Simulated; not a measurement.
Cd2+, 46 electrons, occupied as [Ar] 3d10 4s1 4p6 4d10 4f1 (not the ground configuration).

Method: scalar-relativistic Kohn-Sham, PBE, spin-unpolarised, spherical densities, point nucleus; computed with a radial shooting solver on a logarithmic mesh with Libxc functionals.

Energy parts (eV):
| part | energy |
|---|---|
| total | -152086.023 |
| kinetic | 158255.925 |
| electron-nucleus | -366287.817 |
| Hartree | 60113.270 |
| exchange-correlation | -4167.401 |

Orbitals (lengths in bohr, moments of r in powers of bohr; r(max) is where P^2 peaks; r(90%) holds 90 % of the orbital's charge):
| orbital | occ. | eigenvalue (eV) | r(max) | r(90%) |
|---|---|---|---|---|
| 1s | 2 | -26561.30 | 0.01968 | 0.0546 |
| 2s | 2 | -3972.129 | 0.1112 | 0.203 |
| 2p | 6 | -3567.670 | 0.08898 | 0.187 |
| 3s | 2 | -767.8584 | 0.3238 | 0.527 |
| 3p | 6 | -635.1559 | 0.3171 | 0.537 |
| 3d | 10 | -427.4786 | 0.2658 | 0.528 |
| 4s | 1 | -137.6616 | 0.7930 | 1.26 |
| 4p | 6 | -98.2962 | 0.8413 | 1.39 |
| 4d | 10 | -41.3959 | 0.9608 | 1.84 |
| 5s | 0 | -27.1343 | 2.036 | 3.32 |
| 5p | 0 | -19.2970 | 2.399 | 4.04 |
| 4f | 1 | -6.3040 | 5.005 | 8.09 |

The highest occupied level is 4f at -6.304 eV. The configuration is held as typed, so some empty levels lie below it. The density falls to 0.001 e/bohr^3 at r = 3.76 bohr. Summed over all electrons, <r^2> = 60.00 bohr^2, which gives a Langevin (diamagnetic) susceptibility term of -47.5 x 10^-6 cm^3/mol.

The run behind this took 0.17 s of wall time on one thread (processor not recorded).
